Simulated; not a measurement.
Born–Oppenheimer molecular dynamics of ClH5SSn (8 atoms, charge 0, multiplicity 1). It starts at the highest image of a converged band, a first-order saddle point between two minima.

Theory: RKS PBE-D4/def2-SVP.

| Property | Result |
| --- | --- |
| ensemble | NVE (velocity Verlet) |
| time step | 0.5 fs |
| steps asked | 200 |
| starting velocities drawn for | 300 K |
| seed | 7024 |

Frames 1 fs apart, positions in Å.

Velocities at 5 fs (Å/ps):

```
Sn 1.57 0.24 -1.12
Cl -0.42 -1.02 0.82
H 12.04 14.59 -2.55
H -9.03 0.46 -8.37
H 16.94 -22.71 6.15
S -6.01 0.60 3.00
H 10.69 1.71 12.46
H -10.45 -5.66 -0.51
```

```xyz
8
Properties=species:S:1:pos:R:3 time_fs=5 energy_less_start_eV=0.038 T=251
Sn -0.253 0.059 -0.235
Cl -0.203 0.457 2.511
H 1.262 -0.666 0.083
H -0.260 1.722 -0.582
H -0.798 -0.894 -1.583
S -2.792 -0.213 0.869
H -2.534 -1.517 1.161
H -1.840 0.102 1.989
8
Properties=species:S:1:pos:R:3 time_fs=6 energy_less_start_eV=0.045 T=243
Sn -0.251 0.059 -0.237
Cl -0.203 0.456 2.512
H 1.275 -0.652 0.081
H -0.269 1.724 -0.591
H -0.782 -0.917 -1.577
S -2.797 -0.212 0.872
H -2.524 -1.516 1.173
H -1.850 0.098 1.988
8
Properties=species:S:1:pos:R:3 time_fs=7 energy_less_start_eV=0.049 T=236
Sn -0.249 0.060 -0.238
Cl -0.204 0.455 2.513
H 1.290 -0.638 0.080
H -0.279 1.727 -0.600
H -0.768 -0.940 -1.572
S -2.803 -0.212 0.875
H -2.516 -1.515 1.183
H -1.861 0.098 1.988
8
Properties=species:S:1:pos:R:3 time_fs=8 energy_less_start_eV=0.052 T=233
Sn -0.248 0.060 -0.239
Cl -0.204 0.454 2.513
H 1.307 -0.624 0.079
H -0.289 1.732 -0.611
H -0.757 -0.962 -1.565
S -2.809 -0.212 0.878
H -2.510 -1.514 1.190
H -1.871 0.102 1.988
8
Properties=species:S:1:pos:R:3 time_fs=9 energy_less_start_eV=0.054 T=231
Sn -0.246 0.060 -0.240
Cl -0.204 0.453 2.514
H 1.325 -0.610 0.079
H -0.300 1.737 -0.621
H -0.748 -0.983 -1.559
S -2.815 -0.211 0.881
H -2.506 -1.513 1.196
H -1.881 0.109 1.988
8
Properties=species:S:1:pos:R:3 time_fs=10 energy_less_start_eV=0.053 T=232
Sn -0.245 0.060 -0.241
Cl -0.205 0.452 2.514
H 1.343 -0.595 0.080
H -0.311 1.742 -0.632
H -0.741 -1.004 -1.550
S -2.821 -0.211 0.884
H -2.506 -1.510 1.199
H -1.891 0.120 1.988
8
Properties=species:S:1:pos:R:3 time_fs=11 energy_less_start_eV=0.050 T=235
Sn -0.243 0.061 -0.242
Cl -0.205 0.450 2.515
H 1.359 -0.578 0.080
H -0.323 1.745 -0.644
H -0.736 -1.022 -1.541
S -2.826 -0.212 0.887
H -2.507 -1.506 1.200
H -1.901 0.135 1.989
8
Properties=species:S:1:pos:R:3 time_fs=12 energy_less_start_eV=0.045 T=242
Sn -0.241 0.061 -0.243
Cl -0.206 0.449 2.515
H 1.373 -0.560 0.080
H -0.336 1.746 -0.655
H -0.734 -1.040 -1.530
S -2.832 -0.212 0.890
H -2.511 -1.502 1.199
H -1.911 0.153 1.989
8
Properties=species:S:1:pos:R:3 time_fs=13 energy_less_start_eV=0.039 T=250
Sn -0.239 0.061 -0.243
Cl -0.206 0.448 2.515
H 1.386 -0.540 0.080
H -0.349 1.745 -0.666
H -0.733 -1.055 -1.516
S -2.838 -0.212 0.893
H -2.517 -1.499 1.197
H -1.922 0.174 1.988
8
Properties=species:S:1:pos:R:3 time_fs=14 energy_less_start_eV=0.031 T=260
Sn -0.238 0.061 -0.244
Cl -0.206 0.447 2.515
H 1.395 -0.519 0.079
H -0.362 1.741 -0.678
H -0.734 -1.068 -1.501
S -2.843 -0.212 0.896
H -2.524 -1.496 1.194
H -1.933 0.196 1.987
8
Properties=species:S:1:pos:R:3 time_fs=15 energy_less_start_eV=0.022 T=272
Sn -0.236 0.062 -0.245
Cl -0.207 0.445 2.515
H 1.402 -0.495 0.077
H -0.376 1.734 -0.689
H -0.737 -1.080 -1.484
S -2.849 -0.213 0.899
H -2.532 -1.496 1.191
H -1.944 0.219 1.985
8
Properties=species:S:1:pos:R:3 time_fs=16 energy_less_start_eV=0.013 T=283
Sn -0.234 0.062 -0.246
Cl -0.207 0.444 2.515
H 1.407 -0.470 0.075
H -0.390 1.726 -0.700
H -0.741 -1.091 -1.465
S -2.854 -0.213 0.902
H -2.541 -1.499 1.188
H -1.956 0.242 1.982
```

Of the whole run (100 fs, mean temperature of the second half 916 K): The conserved energy stayed within 0.02 meV per atom of its start (net change 0.0034 meV per atom), so the integration is sound. The kinetic energy rose, since the run started high on the potential surface and went downhill. It ends in pieces (ClH3Sn + H2S), so much of that is their flight and rotation, not heat. A run of 0.1 ps of so small a system gives no equilibrium averages. The orbitals stay closed-shell, which can raise the energy where a bond breaks towards radicals; this wasn't checked here.

The run took 4.5 min on 2 threads of Arm Neoverse V1, on a shared host, peak memory 0.14 GiB.
